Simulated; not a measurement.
Input (B3LYP-D3(BJ)/def2-TZVP):

Input:
```yaml
crystal:
  periodic: [false, false, false]
  atoms:
    - {symbol: Al, position_ang: [-0.01667430, -0.00717953, -0.01242838]}
    - {symbol: H, position_ang: [0.25812141, -1.50130785, 0.11598008]}
    - {symbol: H, position_ang: [-0.29146658, 1.48693489, -0.14085195]}
basis:
  gaussian:
    orbitals: def2-TZVP
hamiltonian:
  xc: b3lyp
  dispersion: d3bj
total_charge: 1
relax: {f_tol: 0.002, max_steps: 150}
```

Output:

```
Functional definition: B3LYP
integrals: 0.01 GiB planned
347 factors; their error is unknown
mean field: 0.08 GiB planned
mean field evaluation 1: about -6620.4964 eV, gradient 1.4e1 eV
mean field evaluation 2: about -6621.1625 eV, gradient 5.0e0 eV
mean field evaluation 4: about -6621.2707 eV, gradient 8.3e-2 eV
mean field evaluation 8: about -6621.2799 eV, gradient 2.4e-4 eV
mean field -6621.27994985 eV, -243.3275500924 hartree, gradient 1.9e-5 eV, S^2 0.000000; 0 other end points of the search recorded, 0 dependent functions left out
the calculation of the forces begins
reference -6621.28014990 eV, -243.3275574438 hartree; 7, 7 occupied and 42, 42 virtual orbitals, 347 factors
relax step   1: F+E_penalty+E_count = -6621.32016077 eV  Δ(F+E_penalty+E_count) = +0.000e0 eV  max|allowed force component| = 3.815e-1 eV/Å  Δτ_max = 0.0000 Å  (21 SCF iters, accepted)
these checks for a lower state are left out or cut short: starts, cluster_reference, orbital_swaps, neighbouring_geometries, increment
integrals: 0.01 GiB planned
347 factors; their error is unknown
mean field: 0.08 GiB planned
mean field evaluation 16: about -6621.2889 eV, gradient 1.8e-5 eV
mean field -6621.28887994 eV, -243.3278782671 hartree, gradient 1.8e-5 eV, S^2 0.000000; 0 other end points of the search recorded, 0 dependent functions left out
the calculation of the forces begins
reference -6621.28908053 eV, -243.3278856384 hartree; 7, 7 occupied and 42, 42 virtual orbitals, 347 factors
relax step   2: F+E_penalty+E_count = -6621.32903871 eV  Δ(F+E_penalty+E_count) = -8.878e-3 eV  max|allowed force component| = 8.630e-2 eV/Å  Δτ_max = 0.0188 Å  (22 SCF iters, accepted)
these checks for a lower state are left out or cut short: starts, cluster_reference, orbital_swaps, neighbouring_geometries, increment
integrals: 0.01 GiB planned
347 factors; their error is unknown
mean field: 0.08 GiB planned
mean field -6621.28940026 eV, -243.3278973884 hartree, gradient 1.6e-5 eV, S^2 0.000000; 0 other end points of the search recorded, 0 dependent functions left out
the calculation of the forces begins
reference -6621.28960101 eV, -243.3279047658 hartree; 7, 7 occupied and 42, 42 virtual orbitals, 347 factors
relax step   3: F+E_penalty+E_count = -6621.32954486 eV  Δ(F+E_penalty+E_count) = -5.062e-4 eV  max|allowed force component| = 8.191e-4 eV/Å  Δτ_max = 0.0057 Å  (22 SCF iters, accepted)
integrals: 0.01 GiB planned
347 factors; their error is unknown
mean field: 0.08 GiB planned
mean field evaluation 32: about -6621.2894 eV, gradient 2.4e-4 eV
mean field -6621.28940026 eV, -243.3278973884 hartree, gradient 2.4e-5 eV, S^2 0.000000; 1 other end points of the search recorded, 0 dependent functions left out
the calculation of the forces begins
reference -6621.28960101 eV, -243.3279047658 hartree; 7, 7 occupied and 42, 42 virtual orbitals, 347 factors
Total energy: -6621.32974561 eV, -243.3293800527 hartree
Atom 0 at    -0.016673    -0.007184    -0.012433 Å, force     0.000000    -0.000001    -0.000001 eV/Å
Atom 1 at     0.262533    -1.525294     0.118044 Å, force     0.000150    -0.000818     0.000071 eV/Å
Atom 2 at    -0.295879     1.510925    -0.142911 Å, force    -0.000151     0.000819    -0.000070 eV/Å
Dipole moment:    -0.000000     0.000000     0.000000 e Å
```
